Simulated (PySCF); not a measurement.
## Name the molecule from its bond curve

A diatomic of charge -1 contains At. Its doublet curve at UHF-MP2 in a double-zeta basis (scalar-relativistic core potentials, PySCF), in eV from the separated fragments:

```json
{"R (Å)": "2.091", "E (eV)": "-1.114"}
{"R (Å)": "2.188", "E (eV)": "-1.372"}
{"R (Å)": "2.285", "E (eV)": "-1.503"}
{"R (Å)": "2.358", "E (eV)": "-1.542"}
{"R (Å)": "2.431", "E (eV)": "-1.544"}
{"R (Å)": "2.504", "E (eV)": "-1.521"}
{"R (Å)": "2.601", "E (eV)": "-1.460"}
{"R (Å)": "2.723", "E (eV)": "-1.353"}
{"R (Å)": "2.869", "E (eV)": "-1.197"}
{"R (Å)": "3.063", "E (eV)": "-0.986"}
```

The fit gives ωe = 296 cm⁻¹ and the rotational constant Bₑ = 0.1679 cm⁻¹.

**Question.** Which atom is the partner?

**Answer.** The minimum lies at 2.400 Å, so the reduced mass is 16.8576 u Å² cm⁻¹/(Bₑ·Re²) = 17.43 u. With At at 209.99 u the partner weighs about 19.0 u: F. The molecule is AtF⁻.

Correlated steps freeze 5 core orbitals. Spin–orbit coupling is left out, which matters for elements this heavy, above all for dissociation energies. The state is the lowest determinant that a PBE0 search found; another state may lie lower at other levels.
